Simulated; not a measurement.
Neutral berkelium inside a hard spherical wall (all orbitals vanish at R), configuration held at [Rn] 5f9 7s2 and not refilled when levels cross. Method: scalar-relativistic Kohn-Sham, PBE, spin-polarised, spherical densities, finite nucleus; open shells are filled with parallel spins first (spin-orbit coupling, left out, can overturn this in heavy ions); Fermi nuclear charge, rms radius 5.82 fm (estimated from 0.836 A^(1/3) + 0.57 fm); computed with a radial shooting solver on a logarithmic mesh with Libxc functionals. Eigenvalues in eV for spin up, with the zero of energy where the potential of the charges vanishes at infinity; a dash marks a level that is unbound or too diffuse for the functional's potential to be trusted. A positive occupied level is held by the wall or, in an anion where self-interaction has pushed it up, behind a barrier. The pressure on the wall is -dE/dV.

[
 {"R (bohr)": "free", "E (hartree)": "-32048.2444", "kinetic (hartree)": "38540.972", "e(6s)": "-55.371", "e(6p)": "-24.556", "e(5f)": "-4.721", "e(7s)": "-4.049", "e(6d, empty)": "-1.108", "e(7p, empty)": "-0.926", "pressure (GPa)": "0"},
 {"R (bohr)": "15", "E (hartree)": "-32048.2444", "kinetic (hartree)": "38540.972", "e(6s)": "-55.369", "e(6p)": "-24.554", "e(5f)": "-4.720", "e(7s)": "-4.048", "e(6d, empty)": "-1.104", "e(7p, empty)": "-0.901", "pressure (GPa)": "0.000139"},
 {"R (bohr)": "12", "E (hartree)": "-32048.2442", "kinetic (hartree)": "38540.976", "e(6s)": "-55.344", "e(6p)": "-24.529", "e(5f)": "-4.695", "e(7s)": "-4.028", "e(6d, empty)": "-1.072", "e(7p, empty)": "-0.792", "pressure (GPa)": "0.00471"},
 {"R (bohr)": "10", "E (hartree)": "-32048.2423", "kinetic (hartree)": "38540.994", "e(6s)": "-55.236", "e(6p)": "-24.422", "e(5f)": "-4.588", "e(7s)": "-3.939", "e(6d, empty)": "-0.954", "e(7p, empty)": "-0.501", "pressure (GPa)": "0.0487"},
 {"R (bohr)": "8", "E (hartree)": "-32048.2297", "kinetic (hartree)": "38541.085", "e(6s)": "-54.798", "e(6p)": "-23.992", "e(5f)": "-4.158", "e(7s)": "-3.529", "e(6d, empty)": "-0.496", "e(7p, empty)": "0.474", "pressure (GPa)": "0.514"},
 {"R (bohr)": "7", "E (hartree)": "-32048.2061", "kinetic (hartree)": "38541.224", "e(6s)": "-54.270", "e(6p)": "-23.478", "e(5f)": "-3.636", "e(7s)": "-2.941", "e(6d, empty)": "0.075", "e(7p, empty)": "1.689", "pressure (GPa)": "1.75"},
 {"R (bohr)": "5", "E (hartree)": "-32047.9646", "kinetic (hartree)": "38542.354", "e(6s)": "-51.550", "e(6p)": "-20.929", "e(5f)": "-0.908", "e(7s)": "1.399", "e(6d, empty)": "3.374", "e(7p, empty)": "9.526", "pressure (GPa)": "28.0"},
 {"R (bohr)": "4", "E (hartree)": "-32047.3483", "kinetic (hartree)": "38545.078", "e(6s)": "-47.632", "e(6p)": "-17.320", "e(5f)": "3.218", "e(7s)": "10.008", "e(6d, empty)": "8.722", "e(7p, empty)": "23.264", "pressure (GPa)": "168"},
 {"R (bohr)": "3", "E (hartree)": "-32044.3732", "kinetic (hartree)": "38557.774", "e(6s)": "-36.285", "e(6p)": "-5.686", "e(5f)": "16.018", "e(7s)": "41.708", "e(6d, empty)": "26.223", "e(7p, empty)": "67.257", "pressure (GPa)": "1680"},
 {"R (bohr)": "2.5", "E (hartree)": "-32038.7326", "kinetic (hartree)": "38579.944", "e(6s)": "-21.657", "e(6p)": "11.602", "e(5f)": "32.566", "e(7s)": "89.248", "e(6d, empty)": "51.508", "e(7p, empty)": "126.96", "pressure (GPa)": "6880"},
 {"R (bohr)": "1.5", "E (hartree)": "-31950.7653", "kinetic (hartree)": "38880.732", "e(6s)": "140.31", "e(6p)": "217.83", "e(5f)": "164.75", "e(7s)": "556.02", "e(6d, empty)": "316.02", "e(7p, empty)": "658.10", "pressure (GPa)": "292000"}
]

Run times: 11 timed runs behind this took 0.34 to 0.47 s of wall time each (median 0.41 s), on one thread (processor not recorded).
